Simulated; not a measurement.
One change: `[F][SnH2][O]C(F)(F)F` becomes `C=C(F)C(F)(F)F`.

PBE0-D4/def2-TZVP geometries, multiplicity 1. Each molecule was computed in one conformer, which needn't be the lowest.

Elements past krypton have def2 core potentials.

```csv
property,`[F][SnH2][O]C(F)(F)F`
size of the dipole moment (PBE/def2-TZVPP) / D,3.81
LUMO energy (B3LYP/def2-TZVPP) / eV,-1.55
HOMO energy (PBE0/def2-TZVPP) / eV,-10.12
HOMO–LUMO gap (PBE0/def2-TZVPP) / eV,8.95
LUMO energy (ωB97M-V/def2-TZVPP) / eV,0.52
size of the dipole moment (B3LYP/def2-TZVPP) / D,4.03
```

**Question.** Give the same properties after the change, and the shifts. (Estimate.)

**Answer.** The program gave:
```tsv
property	`C=C(F)C(F)(F)F`	shift
size of the dipole moment (PBE/def2-TZVPP) / D	1.89	-1.92
LUMO energy (B3LYP/def2-TZVPP) / eV	-0.99	0.56
HOMO energy (PBE0/def2-TZVPP) / eV	-8.55	1.57
HOMO–LUMO gap (PBE0/def2-TZVPP) / eV	7.83	-1.12
LUMO energy (ωB97M-V/def2-TZVPP) / eV	1.49	0.97
size of the dipole moment (B3LYP/def2-TZVPP) / D	2.11	-1.92
```

With PBE0 the HOMO rises by 1.57 eV and the LUMO rises by 0.46 eV, so the gap narrows by about 1.11 eV. PBE moves the HOMO by 1.05 eV and ωB97M-V by 1.62 eV. Dipoles are sizes alone; their direction can turn.

B3LYP here is the variant with VWN-RPA as its local correlation; programs differ in this.

Positive LUMOs are unbound, so they and the gaps depend on the basis.

Wall-clock times of runs on species here (9 atoms): PBE0-D4/def2-TZVPP single point (2 runs), 2.5 to 6.5 s each on 2 to 4 threads; PBE0-D4/def2-TZVP vibrational analysis, 1.9 min on 4 threads. The processor was AMD EPYC 7R13 (where recorded). Some hosts were shared with other jobs. The program was a development build.
